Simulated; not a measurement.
`[OH][Ga]([F])[CH2][SiH3]` and `[OH][GaH][F]` differ in one atom or group.

PBE0-D4/def2-TZVP geometries, multiplicity 1. Each molecule was computed in one conformer, which needn't be the lowest.

Scalar relativity is left out up to krypton.

```json
{"property": "LUMO energy (B3LYP/def2-TZVPP) / eV", "`[OH][Ga]([F])[CH2][SiH3]`": "-1.08"}
{"property": "size of the dipole moment (ωB97M-V/def2-TZVPP) / D", "`[OH][Ga]([F])[CH2][SiH3]`": "3.74"}
{"property": "HOMO energy (ωB97M-V/def2-TZVPP) / eV", "`[OH][Ga]([F])[CH2][SiH3]`": "-10.95"}
{"property": "size of the dipole moment (B3LYP/def2-TZVPP) / D", "`[OH][Ga]([F])[CH2][SiH3]`": "3.77"}
{"property": "HOMO energy (B3LYP/def2-TZVPP) / eV", "`[OH][Ga]([F])[CH2][SiH3]`": "-8.51"}
{"property": "LUMO energy (PBE0/def2-TZVPP) / eV", "`[OH][Ga]([F])[CH2][SiH3]`": "-0.75"}
```

Task: Give the same properties after the change, and the shifts. (An estimate is asked.)

Result: the program gave:
```csv
property,`[OH][GaH][F]`,shift
LUMO energy (B3LYP/def2-TZVPP) / eV,-1.27,-0.19
size of the dipole moment (ωB97M-V/def2-TZVPP) / D,3.39,-0.35
HOMO energy (ωB97M-V/def2-TZVPP) / eV,-11.72,-0.77
size of the dipole moment (B3LYP/def2-TZVPP) / D,3.39,-0.38
HOMO energy (B3LYP/def2-TZVPP) / eV,-9.10,-0.59
LUMO energy (PBE0/def2-TZVPP) / eV,-0.94,-0.19
```

With PBE0 the HOMO falls by 0.63 eV and the LUMO falls by 0.19 eV, so the gap widens by about 0.44 eV. PBE moves the HOMO by -0.33 eV and ωB97M-V by -0.77 eV. Dipoles are sizes alone; their direction can turn.

B3LYP here is the variant with VWN-RPA as its local correlation; programs differ in this.

Positive LUMOs are unbound, so they and the gaps depend on the basis.

Wall-clock times of runs on species here (5 to 11 atoms): PBE0-D4/def2-TZVPP single point (2 runs), 2.8 to 3.9 s each on 2 to 4 threads; B97M-V/def2-TZVPP single point, 5.5 s on 2 threads; wB97M-V/def2-TZVPP single point (2 runs), 8 to 15 s each on 2 to 4 threads; PBE0-D4/def2-TZVP vibrational analysis, 46 s on 2 threads; PBE0-D4/def2-TZVP relaxation (2 runs), 19 to 94 s each on 2 to 4 threads. The processor was Arm Neoverse V2 (where recorded). Some hosts were shared, and the program was a development build.
